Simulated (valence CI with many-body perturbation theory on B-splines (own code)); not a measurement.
Ladder of approximations for Mc³²⁺

Calculated by valence CI with perturbative core correlation (CI+MBPT): five valence electrons over a frozen Dirac-Fock core [Xe] 4f14 5d10, radial functions for each j: 7 s, 7 p, 7 d, 7 f, 4 g, 2 h, with the one-electron correlation potential Σ1, the two-electron term Σ2, the three-electron term Σ3, Breit, model QED; selected CI, second order for the rest (own B-spline code, finite nucleus).

No measured spectrum was set against this ion. As an estimate, large intervals hold to a few tenths of a per cent, small ones and those within an open d or f shell to about a per cent. Core correlation moves these levels by up to 19000 cm⁻¹, and in measured spectra 5 to 20 % of such shifts remained as error; rates that hang on mixing are uncertain with them. Among the levels kept, up to 370 cm⁻¹ of a level comes from second order outside the variational space, and about a tenth of that is noise between levels of different J, which matters for small intervals. The start configuration was taken from a lighter ion of the sequence.

Each rung adds one term. CI alone is the Dirac-Coulomb CI over the frozen core; QED comes last and gives the full result, which names the levels. Energies are above (5f5/2^5) J=5/2 on the same rung, in cm⁻¹.

Levels are named by their leading jj configuration (3d3/2^4 stands for four electrons in 3d with j = 3/2), which in mixed levels can hold well under half, so a name can repeat and another be missing. Letters in brackets count levels of one name in rising energy.

```tsv
Level	CI alone	+ Σ1	+ Σ2	+ Σ3	+ Breit	Full
(5f5/2^4 5f7/2) J=7/2 [a]	63530	64948	66185	66373	64381	64672
(5f5/2^4 5f7/2) J=5/2 [a]	69143	70550	71564	71633	69758	70043
(5f5/2^4 5f7/2) J=3/2 [a]	72168	73580	74946	75046	73194	73482
(5f5/2^4 6s) J=7/2	44295	41450	59080	60009	66346	73721
(5f5/2^4 5f7/2) J=1/2	79856	81334	82706	82612	80626	80926
(5f5/2^4 5f7/2) J=15/2	90210	91600	90387	90067	87136	87419
(5f5/2^4 5f7/2) J=9/2 [a]	87560	89102	89568	89618	87179	87497
(5f5/2^4 6s) J=9/2	57718	54864	73844	74526	80765	88114
(5f5/2^4 5f7/2) J=11/2 [a]	94980	96476	95820	95832	93293	93600
(5f5/2^4 5f7/2) J=13/2	99530	101031	99618	99432	96630	96937
(5f5/2^4 6s) J=3/2	70390	67500	84610	85841	92547	99894
(5f5/2^4 5f7/2) J=7/2 [b]	100366	102043	102226	102302	99894	100237
(5f5/2^4 6s) J=5/2	75111	72246	90186	91269	97870	105218
(5f5/2^4 5f7/2) J=9/2 [b]	112176	113832	112821	112857	110350	110690
(5f5/2^4 5f7/2) J=5/2 [b]	117515	119127	118266	118767	116718	117049
(5f5/2^4 5f7/2) J=11/2 [b]	124774	126456	124631	124957	122322	122670
(5f5/2^4 5f7/2) J=3/2 [b]	127323	128859	126806	127674	125730	126051
(5f5/2^3 5f7/2^2) J=9/2 [a]	143905	146401	147777	147930	144373	144998
(5f5/2^3 5f7/2 6s) J=11/2 [a]	115633	114190	133904	134851	139056	146741
```

Task: How does the ionisation energy move along the ladder, and which term matters most?

Result: CI alone 932.85, + Σ1 935.88, + Σ2 940.76, + Σ3 940.57, + Breit 940.28, + QED 940.40 eV. The largest step is Σ2, 4.88 eV.

Run time: a run of the calculation behind this needed 28 min of wall time on one thread of Arm Neoverse V1. The host was shared with other jobs, which can slow a run.
